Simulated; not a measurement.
Q: Coulomb parameter of the 4d shell of neutral ruthenium in the model configuration [Kr] 4d7 5s1, as a second difference U = [E(n + 0.5) + E(n - 0.5) - 2 E(n)] / (0.5)^2 with all orbitals relaxed. "Bare": the charge of the atom changes with n. "Screened": the 5s shell takes up the change at fixed total charge, which measures U(4d,4d) + U(5s,5s) - 2 U(4d,5s). All-electron calculation, scalar-relativistic Kohn-Sham, r2SCAN, spin-unpolarised, spherical densities, finite nucleus; meta-GGA in the generalised Kohn-Sham scheme; Fermi nuclear charge, rms radius 4.4809 fm. Program: a radial shooting solver on a logarithmic mesh with Libxc functionals. Estimate both.

A: U(bare) = 9.010 eV, U(screened by 5s) = 1.175 eV, against the Slater integral F0(4d,4d) = 14.799 eV with frozen orbitals. The step up makes a negative ion, whose loosely bound charge lowers the bare value.

Timing: 5 timed runs behind this took 0.12 to 0.13 s of wall time each (median 0.12 s), on one thread (processor not recorded).
